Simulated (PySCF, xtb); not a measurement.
C₃H₄N₂, SMILES n1cc[nH]c1.

xtb 6.7.1 with GFN2-xTB at its own geometry gives an orbital gap of 4.71 eV and a dipole moment of 3.87 D.

Coordinates come from a PBE0-D3(BJ)/def2-SVP optimisation.

What does ωB97X/def2-TZVP in PySCF give? (An estimate is asked for; the answer gives what the named calculation found.)

gap 11.79 eV (levels -8.94 and 2.85 eV), dipole 3.86 D.
